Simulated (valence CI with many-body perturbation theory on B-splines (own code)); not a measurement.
Level structure of Ts94+

Calculated by relativistic CI+MBPT: five valence electrons over a frozen Dirac-Fock core [Ar], radial functions for each j: 7 s, 7 p, 8 d, 6 f, 4 g, 1 h, with the one-electron correlation potential Σ1, the two-electron term Σ2, the three-electron term Σ3, Breit, model QED; selected CI, second order for the rest, scaled by the run's own slope (own B-spline code, finite nucleus).

No measured spectrum was set against this ion. As an estimate, large intervals hold to a few tenths of a per cent, small ones and those within an open d or f shell to about a per cent. Excitations out of the core, of the other parity, are not computed and may begin above about 472 eV (a cautious bound); beyond it only levels of the ground parity were kept, without lifetimes. Only levels of the ground parity were solved; by the run's estimate the other parity begins above the list, which can be wrong where configurations are misplaced. The start configuration was taken from a lighter ion of the sequence.

Levels 1 to 10 of 10, with energies above the lowest level, (3d3/2^4 3d5/2) J=5/2. "Leading %" is the weight of the configuration and term that name the level; weights of strongly mixed levels are sums over their largest components and can fall short. In the jj column 3d3/2^4 stands for four electrons in 3d with j = 3/2.

```tsv
No.	Configuration	Term	J	E (eV)	Leading %	Second component	Leading jj
1	3d⁵	²D	5/2	0.00	30	22 % 3d⁵ ²F	3d3/2^4 3d5/2 (100 %)
2	3d⁵	⁴P	5/2	586.12	27	26 % 3d⁵ ⁶S	3d3/2^3 3d5/2^2 (100 %)
3	3d⁵	²H	11/2	599.47	49	26 % 3d⁵ ²I	3d3/2^3 3d5/2^2 (100 %)
4	3d⁵	⁴G	7/2	602.42	28	28 % 3d⁵ ²F	3d3/2^3 3d5/2^2 (100 %)
5	3d⁵	⁴D	3/2	609.64	36	24 % 3d⁵ ⁴P	3d3/2^3 3d5/2^2 (100 %)
6	3d⁵	²G	9/2	613.94	40	22 % 3d⁵ ⁴F	3d3/2^3 3d5/2^2 (100 %)
7	3d⁵	²D	5/2	623.90	45	23 % 3d⁵ ²F	3d3/2^3 3d5/2^2 (100 %)
8	3d⁵	²G	7/2	630.58	39	38 % 3d⁵ ²F	3d3/2^3 3d5/2^2 (100 %)
9	3d⁵	²S	1/2	637.77	39	27 % 3d⁵ ⁴P	3d3/2^3 3d5/2^2 (100 %)
10	3d⁵	²D	3/2	670.93	70	13 % 3d⁵ ⁴F	3d3/2^3 3d5/2^2 (100 %)
```

The ionisation energy to 3d⁴ ³P0 of the next ion comes out as 14846 eV. All 10 levels together are meant to be complete up to 471.67 eV.

Timing: the calculation behind this needed 30 s (wall time) on one thread of Intel Xeon at 2.3 GHz. The host was shared with other jobs.
